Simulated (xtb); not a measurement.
xtb input (GFN1-xTB):

```bash
xtb mol.xyz --gfn 1 --opt tight --chrg 0 --uhf 1
```
mol.xyz:
```
2

Sn    -0.00000000    -0.00000000    -1.04855623
Br     0.00000000     0.00000000     1.49793747
```

End of the output:

```
         :::::::::::::::::::::::::::::::::::::::::::::::::::::
         ::                     SUMMARY                     ::
         :::::::::::::::::::::::::::::::::::::::::::::::::::::
         :: total energy              -6.348637599758 Eh    ::
         :: gradient norm              0.000007445079 Eh/a0 ::
         :: HOMO-LUMO gap              0.000000000000 eV    ::
         ::.................................................::
         :: SCC energy                -6.353648693548 Eh    ::
         :: -> electrostatic           0.004699950823 Eh    ::
         :: repulsion energy           0.005485346569 Eh    ::
         :: dispersion energy         -0.000474252779 Eh    ::
         :: halogen bond corr.         0.000000000000 Eh    ::
         :: add. restraining           0.000000000000 Eh    ::
         :: total charge              -0.000000000000 e     ::
         :::::::::::::::::::::::::::::::::::::::::::::::::::::

           -------------------------------------------------
          |                Property Printout                |
           -------------------------------------------------

    * Orbital Energies and Occupations

         #    Occupation            Energy/Eh            Energy/eV
      -------------------------------------------------------------
         1        2.0000           -0.9099486             -24.7610
         2        2.0000           -0.6669943             -18.1498
         3        2.0000           -0.4263058             -11.6004
         4        2.0000           -0.4172727             -11.3546
         5        2.0000           -0.4172727             -11.3546
         6        0.5000           -0.2811390              -7.6502 (HOMO)
         7        0.5000           -0.2811390              -7.6502 (LUMO)
         8                         -0.2010823              -5.4717
         9                         -0.0907735              -2.4701
        10                         -0.0907735              -2.4701
        11                         -0.0809511              -2.2028
        12                         -0.0809511              -2.2028
        13                         -0.0463362              -1.2609
        14                         -0.0463362              -1.2609
        15                         -0.0195467              -0.5319
        16                          0.0796263               2.1667
        17                          0.0796263               2.1667
        18                          0.4686005              12.7513
      -------------------------------------------------------------
                  HL-Gap            0.0000000 Eh            0.0000 eV
             Fermi-level           -0.3151724 Eh           -8.5763 eV

  Mulliken/CM5 charges         n(s)   n(p)   n(d)
     1Sn    0.14064  0.13156   2.011  1.704  0.145
     2Br   -0.14064 -0.13156   1.950  5.169  0.022

Wiberg/Mayer (AO) data.
largest (>0.10) Wiberg bond orders for each atom

 ---------------------------------------------------------------------------
     #   Z sym  total        # sym  WBO       # sym  WBO       # sym  WBO
 ---------------------------------------------------------------------------
     1  50 Sn   1.359 --     2 Br   1.359
     2  35 Br   1.359 --     1 Sn   1.359
 ---------------------------------------------------------------------------

Topologies differ in total number of bonds
Writing topology from bond orders to xtbtopo.mol

 dipole moment from electron density (au)
     X       Y       Z
  -0.0000   0.0000  -1.6459  total (Debye):    4.184

           -------------------------------------------------
          |                Geometry Summary                 |
           -------------------------------------------------

      molecular mass/u    :      198.6136404
   center of mass at/Å    :        0.0000000       0.0000000      -0.0213794
  moments of inertia/u·Å² :        0.0000000E+00   0.3029906E+03   0.3029906E+03
rotational constants/cm⁻¹ :             Infinity   0.5563747E-01   0.5563747E-01

optimized geometry written to: xtbopt.xyz

           -------------------------------------------------
          | TOTAL ENERGY               -6.348637599758 Eh   |
Note: The following floating-point exceptions are signalling: IEEE_DIVIDE_BY_ZERO IEEE_UNDERFLOW_FLAG IEEE_DENORMAL
normal termination of xtb
          | GRADIENT NORM               0.000007445079 Eh/α |
          | HOMO-LUMO GAP               0.000000000000 eV   |
           -------------------------------------------------

------------------------------------------------------------------------
------------------------------------------------------------------------
 total:
 SCF:
 ANC optimizer:
```
